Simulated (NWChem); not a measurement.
```json
[
 {"": "A", "SMILES": "c1ccoc1O", "formula": "C4H4O2", "geometry optimised at": "PBE0/def2-SVP"},
 {"": "B", "SMILES": "C#C[SiH2]C#C", "formula": "C4H4Si", "geometry optimised at": "B3LYP/6-31G* (spherical d)"},
 {"": "C", "SMILES": "[OH][Pb][SH]", "formula": "PbH2SO, singlet", "geometry optimised at": "PBE0/def2-SVP"},
 {"": "D", "SMILES": "C1=C[SiH2][C@H]1N", "formula": "C3H7NSi", "geometry optimised at": "PBE-D3(BJ)/def2-SVP"}
]
```

### Question
Rank by dipole moment, lowest first, as NWChem gives it at B3LYP/def2-SVP; def2 core potentials past Kr. Flexible species stand in one conformer each, which need not be the lowest.

### Answer
B (0.62 D), D (1.49 D), A (1.87 D), C (2.54 D)
